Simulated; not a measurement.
Two isomers of C3H9NSi: A = `CNC1C[SiH2]1`, B = `CC(=N)C[SiH3]`.

Program: an electronic-structure code. Geometries: PBE0-D4/def2-TZVP. ΔE: electronic, gas phase. CBS: MP2 limit from def2 TZ/QZ plus the TZ coupled-cluster correction, frozen cores. DFT in def2-TZVPP. B3LYP here is the variant with VWN-RPA as its local correlation; programs differ in this. Each species was taken in one conformer, which may not be the lowest.

Problem. Which is lower in electronic energy at CCSD(T)/CBS, and by how much? (An estimate is asked.)

Solution. The program gave: B, by 122.1 kJ/mol.

Problem. Give E(B) − E(A) in kJ/mol with PBE-D4, B2PLYP, HF/def2-TZVPP, ωB97M-V, CCSD(T)/def2-TZVPP, B3LYP-D4, MP2/def2-TZVPP. (Best estimate.)

Solution. Computed: PBE-D4 -109.9, B2PLYP -126.3, HF/def2-TZVPP -150.3, ωB97M-V -118.0, CCSD(T)/def2-TZVPP -125.9, B3LYP-D4 -128.1, MP2/def2-TZVPP -118.5. None reverses the order clearly.

Largest T1 diagnostic: 0.012.

In def2-TZVPP, CCSD(T) changes the Hartree–Fock value by +24.4 kJ/mol (the triples alone add +0.7 kJ/mol) and MP2 changes it by +31.8 kJ/mol.

Wall-clock times of runs on species here (14 atoms): PBE-D4/def2-TZVPP single point (2 runs), 3.4 to 3.8 s each; CCSD(T)/def2-TZVPP single point (2 runs), 4.8 to 5.3 min each. They ran on 4 threads of Arm Neoverse V1 (where recorded). Some hosts were shared, so the times are rough. The program was a development build.
